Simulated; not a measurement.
Program: an electronic-structure code. Geometries: PBE0-D4/def2-TZVP. ΔE: electronic, gas phase. CBS: MP2 limit from def2 TZ/QZ plus the TZ coupled-cluster correction, frozen cores. Functionals use def2-TZVPP. B3LYP here is the variant with VWN-RPA as its local correlation; programs differ in this. For Se outer-core shells are correlated without core-valence functions, which leaves a few kJ/mol of doubt a bond. Scalar relativity is left out up to krypton. Each species was taken in one conformer, which may not be the lowest.

Consider the formal exchange of groups at a C–Al bond: `C[SiH2][Al]([CH3])[OH]` + `C[SeH]` → `CC[SeH]` + `C[SiH2][AlH][OH]`.

`C[SiH2][Al]([CH3])[OH]`:

Z-matrix (Å, degrees):
```
C
Si 1 1.886
H 1 1.092 2 111.0
H 1 1.092 2 110.9 3 120.2
H 1 1.092 2 110.8 3 -120.2
Al 2 2.464 1 113.9 3 179.2
H 2 1.497 1 108.7 3 56.7
H 2 1.496 1 108.9 3 -57.4
O 6 1.704 2 119.0 1 172.1
C 6 1.947 2 124.7 1 -8.2
H 9 0.956 6 122.9 2 -0.7
H 10 1.093 6 111.8 2 -179.3
H 10 1.095 6 111.1 2 59.8
H 10 1.095 6 111.1 2 -58.4
```

`C[SeH]`:

Cartesian coordinates in Å:
```
C 0.246 -0.349 0.340
Se -0.457 0.245 -1.378
H 1.035 0.318 0.682
H 0.663 -1.340 0.167
H -0.551 -0.417 1.077
H -0.936 1.544 -0.888
```

`CC[SeH]`:

```xyz
9

C     0.030   -0.535   -0.823
C    -0.063    0.689    0.059
Se   -0.688    0.314    1.876
H     0.344   -0.255   -1.834
H    -0.932   -1.046   -0.892
H     0.759   -1.249   -0.433
H    -0.797    1.401   -0.323
H     0.890    1.212    0.136
H     0.458   -0.532    2.235
```

`C[SiH2][AlH][OH]`:

```xyz
11

C     0.459    1.429    1.027
Si   -0.901    0.628    0.003
Al   -0.238   -1.501   -1.010
O     1.323   -2.043   -0.601
H     1.334    1.638    0.408
H     0.776    0.764    1.833
H     0.116    2.368    1.468
H    -2.107    0.407    0.859
H    -1.343    1.571   -1.070
H    -1.115   -2.401   -1.988
H     1.694   -2.861   -0.930
```

```tsv
level	ΔE (kJ/mol)	difference from CCSD(T)/CBS
revPBE-D4	41.3	-0.1
B3LYP-D4	43.0	1.6
r2SCANh-D4	46.6	5.2
ωB97M-V	44.5	3.1
B2PLYP	43.6	2.2
PBE-QIDH	42.1	0.7
B3LYP	44.7	3.3
r2SCANh	46.5	5.1
BHLYP	41.7	0.3
CAM-B3LYP	42.4	1.0
LC-ωPBE	44.2	2.8
CCSD/def2-SVP	29.2	-12.2
CCSD/def2-TZVPP	40.5	-0.9
MP2/def2-QZVPP	42.0	0.6
HF/CBS(def2)	36.0	-5.4
CCSD/CBS(def2)	40.6	-0.8
CCSD(T)/CBS	41.4	0
```

Largest T1 diagnostic among the species: 0.012.

From BLYP to BHLYP (50 % exact exchange), in def2-TZVPP and without D4, ΔE moves by −4.7 kJ/mol. Leaving LDA and LC-ωPBE aside and taking each functional with its dispersion term where it has one, the values, not all of them listed here, spread over 11.0 kJ/mol, from B97M-V to r2SCAN-D4. LDA lies −5.5 kJ/mol from PBE without D4. In def2-TZVPP, CCSD(T) changes the Hartree–Fock value by +5.6 kJ/mol (the triples alone add +0.7 kJ/mol) and MP2 changes it by +6.1 kJ/mol.

CCSD(T)/CBS has its own doubt, a few kJ/mol and more with outer-core shells, so smaller differences from it don't rank the levels.

Wall-clock times of runs on species here (6 to 14 atoms): revPBE-D4/def2-TZVPP single point (4 runs), 1.3 to 3 s each; PBE0-D4/def2-TZVPP single point (4 runs), 1.5 to 4.5 s each; r2SCAN-D4/def2-TZVPP single point (4 runs), 3.5 to 7 s each; B97M-V/def2-TZVPP single point (4 runs), 6.5 to 15 s each; PBE0-D4/def2-TZVP relaxation (4 runs), 9.5 to 90 s each; CCSD(T)/def2-TZVPP single point (4 runs), 17 s to 8.5 min each. They ran on 2 to 4 threads of Intel Xeon Platinum 8259CL or Intel Xeon Platinum 8488C (where recorded). Some hosts were shared, so the times are rough. The program was a development build.
